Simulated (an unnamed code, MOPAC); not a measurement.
Species: Si2H4, charge 0, multiplicity 1. SMILES: [SiH3][SiH]
Geometry from a B3LYP-D3(BJ)/def2-TZVP (unnamed code) optimisation:
```
Si
H 1 1.4846
H 1 1.4893 2 107.80
H 1 1.4893 2 107.80 3 -116.32
Si 1 2.3971 2 114.30 3 121.84
H 5 1.5236 1 88.28 2 -180.00
```
Charge 0, spin multiplicity 1.

Wanted: vertical electron affinity to the doublet, in eV. Terms: UHF or UKS for open shells; 6-31G* and kin with 6d, 5d where marked; non-relativistic; each state is the SCF solution reached for its charge and spin; dispersion terms only where a functional's name holds one; frozen cores in correlated levels; spin-orbit terms left out. First-principles rows: single points at B3LYP-D3(BJ) geometries (unnamed code). Semi-empirical rows: differences of heats of formation at the shared geometry for vertical values. Sets without +, aug- or the D of def2-TZVPD hold no diffuse functions, which anions need. The Hartree-Fock reference of [SiH][SiH3] (Si2H4) is unstable towards a lower, spin-broken solution.

```json
[
 {"species": "charge -1, doublet", "coefficient": "-1", "E at MP2/6-31G* (unnamed code), Eh": "-580.26097", "E at B3LYP/def2-TZVPD (unnamed code), Eh": "-581.42594", "heat of formation at PM3 (MOPAC), kcal/mol": "11.68"},
 {"species": "charge 0, singlet", "coefficient": "+1", "E at MP2/6-31G* (unnamed code), Eh": "-580.22599", "E at B3LYP/def2-TZVPD (unnamed code), Eh": "-581.37063", "heat of formation at PM3 (MOPAC), kcal/mol": "73.02"}
]
```

 1 Eh = 27.2114 eV and 1 eV = 23.0605 kcal/mol.

Task: Work the quantity out at each level.

Result: 
- MP2/6-31G*: the sum of coefficient times E is 0.03498 Eh, or 0.952 eV. Result: 0.95 eV.
- B3LYP/def2-TZVPD: the sum of coefficient times E is 0.05531 Eh, or 1.505 eV. Result: 1.51 eV.
- PM3: the sum of coefficient times heat of formation is 61.34 kcal/mol, or 2.66 eV.
